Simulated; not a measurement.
Reaction (atomization): `[Cl][Al]1[CH]=[CH]1` → Al• + 2 C• + Cl• + 2 H•

Isolated molecules relaxed with PBE0-D4/def2-TZVP; ΔE leaves out vibrations. CCSD(T)/CBS is the MP2 limit (def2-TZVPP, def2-QZVPP) plus CCSD(T) − MP2 in def2-TZVPP, frozen cores. This one scheme is used for every species, atoms too. Functionals use def2-TZVPP. Open shells (•) are unrestricted, without spin–orbit coupling. Spin–orbit coupling would lower the free atoms: a little for Al, C, Cl.

`[Cl][Al]1[CH]=[CH]1`:

```xyz
6

Cl   -2.839    1.366   -0.132
Al   -0.973    0.468   -0.045
C     0.263   -0.883    0.120
C     0.861    0.342   -0.068
H     0.759   -1.844    0.246
H     1.928    0.551   -0.121
```

```tsv
level	ΔE (eV)
LDA (SPW92)	26.79
PBE-QIDH	23.43
r2SCAN	23.60
CCSD(T)/def2-SVP	22.13
```

Task: What does CCSD(T)/CBS give? (Estimate.)

Result: The calculation gave: +23.35 eV. The listed levels differ from it by 3.44, 0.08, 0.25, -1.22 eV.

Task: What do rigid-rotor, harmonic-oscillator terms from PBE0-D4/def2-TZVP frequencies (298.15 K, 1 bar) make of the CCSD(T)/CBS value? (Best estimate.)

Result: Computed: ΔZPE = -0.86 eV, ΔH = +22.72 eV, ΔS = 586 J/(mol·K), ΔG = +20.91 eV. Open shells count their whole term as degenerate.

Largest T1 diagnostic among the species: 0.018.

The D4 term adds +0.20 eV with B3LYP and +0.10 eV with PBE0; it sums over pairs of atoms, weighted by their polarisabilities, and B3LYP, whose exchange is more repulsive, gets the larger term. From BLYP to BHLYP (50 % exact exchange), in def2-TZVPP and without D4, ΔE moves by −0.57 eV: exact exchange takes away binding that semilocal exchange gives to molecules.

B3LYP here is the variant with VWN-RPA as its local correlation; programs differ in this.

For atomizations the MP2-based limit and the directly extrapolated one differ by several kJ/mol either way, and by 10 to 25 for some Ge, Se and Sn compounds, so smaller differences from it don't rank the levels.

Wall-clock times of runs on species here (6 atoms): CCSD(T)/def2-SVP single point, 1.2 s; PBE0-D4/def2-TZVPP single point, 2.9 s; MP2/def2-QZVPP single point, 12 s; PBE0-D4/def2-TZVP relaxation, 18 s; CCSD(T)/def2-TZVPP single point, 26 s; PBE0-D4/def2-TZVP vibrational analysis, 74 s. They ran on 2 threads of Arm Neoverse V1. The hosts were shared, and the program was a development build.
